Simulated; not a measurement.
`[CH3][GeH]([F])[SH]` + `[CH3][Zn][CH2]C=O` → `[CH3][GeH]([F])[CH]=O` + `[CH3][Zn][CH2]S`  (redistribution)

Gas-phase electronic energies from the program, PBE0-D4/def2-TZVP geometries. CCSD(T)/CBS adds triple-zeta CCSD(T) − MP2 to the extrapolated MP2 energy (def2 sets, frozen cores). Functionals use def2-TZVPP. B3LYP here is the variant with VWN-RPA as its local correlation; programs differ in this. For Ge outer-core shells are correlated without core-valence functions, which leaves a few kJ/mol of doubt a bond. Scalar relativity is left out up to krypton. One conformer a species, not always the lowest.

Question: Is it downhill or uphill in electronic energy at CCSD(T)/CBS, and by how much? (Best estimate.)

Answer: The calculation gave: Uphill: ΔE = +146.4 kJ/mol.

Question: What do these levels give: PBE0-D4, ωB97X-V, ωB97M-V, B3LYP, SCS-MP2/def2-QZVPP, CCSD/CBS(def2)? (Estimate.)

Answer: The calculation gave: PBE0-D4 153.7, ωB97X-V 147.7, ωB97M-V 148.1, B3LYP 148.2, SCS-MP2/def2-QZVPP 147.3, CCSD/CBS(def2) 146.5 kJ/mol.

Largest T1 diagnostic among the species: 0.015.

In def2-TZVPP, CCSD(T) changes the Hartree–Fock value by −10.2 kJ/mol (the triples alone add −0.2 kJ/mol) and MP2 by −3.8 kJ/mol. From PBE to PBE0 (25 % exact exchange), in def2-TZVPP and without D4, ΔE moves by +5.5 kJ/mol.

Wall-clock times of runs on species here (9 to 11 atoms): PBE0-D4/def2-TZVPP single point (4 runs), 1.6 to 3.2 s each on 2 to 4 threads, plus one NVIDIA H100 GPU for one of the runs; CCSD(T)/def2-TZVPP single point (2 runs), 47 s to 3.4 min each on 4 threads. They ran on various AMD EPYC, Arm Neoverse and Intel Xeon processors. The hosts and some GPUs were shared with other jobs. The program was a development build.
